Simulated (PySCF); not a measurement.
[Dy(NC)2]+ at several levels of theory

Computed with PySCF 2.14.0 (density fitting, no spin-orbit coupling) at the geometry relaxed with PBE0:

```xyz
5
[Dy(NC)2]+ (singlet in the valence; each metal's 4f electrons, 9 of them, lie in its core potential, out of spins and levels)
Dy    0.0000    0.0000   -0.5537
N     1.7365    0.0000    0.6280
C     2.7081    0.0000    1.3286
N    -1.7365    0.0000    0.6280
C    -2.7081    0.0000    1.3286
```

| level | basis | state | HOMO (eV) | gap (eV) | charge on Dy1 (e) | population of f-type functions on Dy1 (polarisation alone where 4f lies in the core) | dipole about the centre of mass (D) | largest force component (eV/Å) |
| --- | --- | --- | --- | --- | --- | --- | --- | --- |
| PBE0 | Dy lcecp-1-SVP with ECP55, N def2-SVP, C def2-SVP | singlet | -12.84 | 4.41 | 1.58 | 0.05 | 7.51 | 0.02 |
| r2SCAN | the same | singlet | -11.64 | 3.03 | 1.58 | 0.05 | 7.46 | 0.33 |
| PBE0 | Dy lcecp-1-TZVP with ECP55, N def2-TZVP, C def2-TZVP | singlet | -12.93 | 4.56 | 1.90 | 0.05 | 7.53 | 0.71 |

In the lcecp rows the 4f levels are missing from HOMO and gap, and the state counts the valence alone.

Charges are Mulliken's, which hang on the basis. The relaxation used the grid (50, 194), these runs (75, 302) or, all-electron (x2c bases, spin-free X2C Hamiltonian), (99, 590).

What does TPSS with Dy lcecp-1-SVP with ECP55, N def2-SVP, C def2-SVP give here?

state singlet, HOMO (eV) -11.47, gap (eV) 2.50, charge on Dy1 (e) 1.52, population of f-type functions on Dy1 (polarisation alone where 4f lies in the core) 0.05, dipole about the centre of mass (D) 7.27, largest force component (eV/Å) 0.84. Time: 4.4 s on 2 threads of Arm Neoverse V2, with other jobs on the host, from an already converged density.

In the first row's basis the gap widens with exact exchange: 2.5 to 3.0 eV for TPSS, r2SCAN (none); 4.4 eV for PBE0 (a fixed share).

An lcecp potential fixes the number of 4f electrons, so in runs with it no electron can move into or out of that shell.
